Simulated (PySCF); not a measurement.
AlSiGeH5O4

The system: AlSiGeH5O4, a germylene (divalent Ge1, bonded to 2 O); neutral, singlet. The structure, one conformer, was relaxed in the gas phase by PBE0-D3(BJ)/def2-SVP. No frequency run checks that it is a minimum.

SMILES: [OH][Al]([OH])[O][Ge][O][SiH3]

```xyz
12

Ge    0.648   -0.706   -2.591
O     1.495    0.618   -1.651
Si    1.461    1.144   -0.092
O    -0.398   -1.298   -1.308
Al   -1.040   -0.752    0.197
O    -1.130   -1.764    1.562
O    -1.991    0.657    0.109
H     0.823    2.476    0.062
H     2.817    1.115    0.524
H     0.655    0.167    0.767
H    -0.738   -2.636    1.618
H    -2.562    0.951    0.821
```
Atoms count from 1 in this order.

Shieldings: GIAO PBE0/pcSseg-1. Shifts are against computed references at the same level: H TMS (σ 31.27 ppm), Si TMS (σ 352.0 ppm). Core levels by delta-SCF with SCAN, pcX-2 on the ionised atom and pcseg-1 elsewhere, spin-free X2C (2p3/2 is the spin-free 2p value less a third of a first-order spin-orbit splitting); from the vacuum level, for chosen atoms.

(1) Give the shieldings and core levels atom by atom.

(2) Which of O2, O4, O6 holds its core electrons tightest, and by how much against the loosest?

(3) By CAM-B3LYP/def2-SVPD (TDDFT singlets, Tamm-Dancoff triplets, ionisation by delta-SCF), where does absorption start, and what does vertical ionisation take?

Answers

(1) 
| atoms | bonded to | σ (ppm) | δ (ppm) | core level (eV) |
| --- | --- | --- | --- | --- |
| Ge1 | 2 O | 1268.7 | - | - |
| O2 | 1 Ge + 1 Si | 155.1 | - | 1s 537.41 |
| Si3 | 1 O + 3 H | 411.1 | -59.1 | 2p3/2 107.72 |
| O4 | 1 Al + 1 Ge | 85.8 | - | 1s 536.88 |
| Al5 | 3 O | 488.6 | - | 2p3/2 80.35 |
| O6 | 1 Al + 1 H | 319.3 | - | 1s 537.78 |
| O7 | 1 Al + 1 H | 319.9 | - | - |
| H8 H9 H10 | 1 Si | 26.28 | 4.99 | - |
| H11 | 1 O | 30.06 | 1.21 | - |
| H12 | 1 O | 30.30 | 0.97 | - |

Values are those of this one static structure, with the three H of a rotating XH3 group averaged; atoms that internal rotation interchanges would show their mean in an NMR spectrum.

(2) O6 (bonded to 1 Al + 1 H), by 0.90 eV over O4 (bonded to 1 Al + 1 Ge).

(3) The lowest singlet lies at 5.32 eV (f 0.088), the lowest triplet at 3.59 eV; vertical ionisation takes 10.35 eV.

Shieldings and excitations lack spin-orbit coupling, which matters at and next to atoms heavier than Zn.

The 3 runs behind this took 6.6 min in all, one thread each of Arm Neoverse V2 on a shared host, launched as `OMP_NUM_THREADS=1 python cluster_run.py task.json out`.
